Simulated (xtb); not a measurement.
ClMoO2, charge +1, singlet, at a GFN2-xTB geometry (such geometries of metal compounds can be far from the true shape) (the multiplicity is a formal guess).

xtb was given this input:
```
$ xtb mol.xyz --gfn 2 --chrg 1 --alpb methanol --json

# file mol.xyz
4

Mo     0.25973957     0.03179508     0.34594877
O      1.47976224    -0.73123762    -0.44550590
O     -0.66819048    -1.02486898     1.19417139
Cl    -1.02362565     0.74785055    -1.20701014
```

What does this run give for the partial charges in atom order, total energy, HOMO-LUMO gap?


```
Item                                                            Value
-----------------------------  --------------------------------------
partial charges in atom order  Mo1 1.17, O2 -0.29, O3 -0.29, Cl4 0.40
total energy                                              -14.3044 Eh
HOMO-LUMO gap                                                 0.64 eV
```
